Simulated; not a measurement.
Gas-phase electronic energies from the program, PBE0-D4/def2-TZVP geometries. CCSD(T)/CBS is the MP2 limit (def2-TZVPP, def2-QZVPP) plus CCSD(T) − MP2 in def2-TZVPP, frozen cores. This one scheme is used for every species. Functionals use def2-TZVPP. One conformer a species, not always the lowest.

`B[SiH2]OC` + CH₃OH → `CO[SiH2]OC` + BH₃  (cleavage of the Si–B bond)

CCSD(T)/CBS gives -1.38 eV.

Q: Another level gave -1.18 eV. Which?
A. LDA (SPW92)/def2-TZVPP
B. PBE0-D4/def2-TZVPP
C. r2SCAN0/def2-TZVPP
D. BHLYP-D4/def2-TZVPP

A: A. LDA (SPW92) -1.18, PBE0-D4 -1.23, r2SCAN0 -1.35, BHLYP-D4 -1.48 eV.

Q: What do rigid-rotor, harmonic-oscillator terms from PBE0-D4/def2-TZVP frequencies (298.15 K, 1 bar) make of the CCSD(T)/CBS value? (Best estimate.)

A: Computed: ΔZPE = -0.04 eV, ΔH = -1.42 eV, ΔS = -25 J/(mol·K), ΔG = -1.34 eV.

Largest T1 diagnostic among the species: 0.011.

From PBE to PBE0 (25 % exact exchange), in def2-TZVPP and without D4, ΔE moves by −0.08 eV. At CCSD(T), def2-SVP lies +0.07 eV from the extrapolated value and def2-TZVPP −0.01 eV.

CCSD(T)/CBS has its own doubt, a few kJ/mol and more with outer-core shells, so smaller differences from it don't rank the levels.

Wall times of runs on species here (4 to 13 atoms): CCSD(T)/def2-SVP single point (4 runs), 0.3 to 6 s each; PBE0-D4/def2-TZVP vibrational analysis (4 runs), 3.5 s to 3.4 min each. They ran on 2 to 4 threads of Arm Neoverse V2 or Intel Xeon Platinum 8259CL (where recorded). Some hosts were shared, so the times are rough. The program was a development build.
